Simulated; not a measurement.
Series: Ge29H36 with surface Ge-H replaced by Ge-F. Isolated molecules, 0 K electronic values unless said otherwise. Each species was relaxed from one start; no search for lower structures was made at this level.

Computed with PBE-D3(BJ)/def2-SVP run with an electronic-structure code. All candidates: neutral, multiplicity 1.

```yaml
vertical ionisation energy (Delta-SCF): 7.77 eV
HOMO–LUMO gap: 2.59 eV
LUMO: -3.91 eV
```

### Question
Identify which member has these values.
A) Ge29H30(F)6 nanodot, groups spread as far apart as possible
B) Ge29H32(F)4 nanodot, groups spread as far apart as possible
C) Ge29H36 nanodot
D) Ge29H24(F)12 nanodot, groups spread as far apart as possible

### Answer
D, Ge29H24(F)12 nanodot, groups spread as far apart as possible. The others give Ge29H30(F)6 nanodot, groups spread as far apart as possible: 7.49 eV, 3.24 eV, -2.97 eV; Ge29H36 nanodot: 7.20 eV, 3.88 eV, -2.03 eV; Ge29H32(F)4 nanodot, groups spread as far apart as possible: 7.40 eV, 3.41 eV, -2.70 eV
